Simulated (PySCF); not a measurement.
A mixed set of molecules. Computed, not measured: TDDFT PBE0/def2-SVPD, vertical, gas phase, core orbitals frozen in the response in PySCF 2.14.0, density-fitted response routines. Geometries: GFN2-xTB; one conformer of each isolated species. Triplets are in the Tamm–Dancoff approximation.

Question: Rank by computed HOMO–LUMO gap, lowest first.
A. `C#CCCO`
B. `CN(C)C([SiH3])=C=S`
C. `C=C[C@@H]1CO1`
D. `COc1[nH]nnc1C#N`
E. `F[SiH2][SiH3]`

Answer: B (3.33 eV), D (6.94 eV), C (7.37 eV), E (7.95 eV), A (8.38 eV).

```tsv
SMILES	gap (eV)	α (au)	T1 (eV)	f (S1)	HOMO (eV)	S1 mainly
CN(C)C([SiH3])=C=S	3.33	111.7	1.35	0.001	-5.52	H→L (99%)
COc1[nH]nnc1C#N	6.94	74.1	4.50	0.010	-7.65	H-1→L+1 (99%)
C=C[C@@H]1CO1	7.37	52.0	4.28	0.056	-7.50	H-1→L (75%)
F[SiH2][SiH3]	7.95	56.9	5.72	0.025	-8.77	H→L (97%)
C#CCCO	8.38	51.5	5.47	0.000	-7.84	H-1→L (28%)
```

H and L stand for HOMO and LUMO.

- `CN(C)C([SiH3])=C=S`: Löwdin shares by element: HOMO carbon 32% or more, sulfur 31%, nitrogen 24%; LUMO carbon 45% or more, sulfur 38%, silicon 6%.
- `COc1[nH]nnc1C#N`: Löwdin shares by element: HOMO carbon 34% or more, nitrogen 17% or more, oxygen 16% (atoms not listed hold the other 33%); LUMO carbon 54% or more, nitrogen 19% or more (atoms not listed hold the other 27%).
- `C=C[C@@H]1CO1`: Löwdin shares by element: HOMO carbon 66% or more, oxygen 14% (atoms not listed hold the other 19%); LUMO carbon 67% or more, hydrogen 11% or more (atoms not listed hold the other 22%).
- `F[SiH2][SiH3]`: Löwdin shares by element: HOMO silicon 61%, fluorine 12%, hydrogen 7% or more (atoms not listed hold the other 20%); LUMO silicon 64%, hydrogen 17% or more (atoms not listed hold the other 19%).
- `C#CCCO`: Löwdin shares by element: HOMO carbon 46% or more, oxygen 33% (atoms not listed hold the other 20%); LUMO carbon 61% (atoms not listed hold the other 39%).

Time and hardware: 5 timed runs behind this (TDDFT PBE0/def2-SVPD; inputs of 8 to 16 atoms) took 12 to 99 s of wall time each (median 34 s), on one thread of Intel Xeon at 2.5 GHz or Intel Xeon at 2.7 GHz (where recorded). Some hosts were shared, so the times are rough.
